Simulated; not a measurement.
All-electron atom: neutral argon in [He] 2s2 2p5 3s2 3p6 4f1 (not the ground configuration). Calculated with a radial shooting solver on a logarithmic mesh with Libxc functionals: Dirac Kohn-Sham, B86b exchange with PBE correlation, spin-unpolarised, spherical densities, point nucleus; open shells fill j = l - 1/2 first.

Spin-orbit splittings of the eigenvalues, e(l+1/2) - e(l-1/2), with zeta = 2 splitting/(2l+1) and mean radii in bohr:

shell  occ.  splitting (eV)  zeta (eV)  <r> j=l-1/2  <r> j=l+1/2
2p        5           2.367      1.578       0.3644       0.3667
3p        6          0.2338     0.1559        1.447        1.454
4f        1       7.862e-07  2.246e-07        17.43        17.43

Cost: the run behind this needed 0.12 s (wall time) on one thread (processor not recorded).
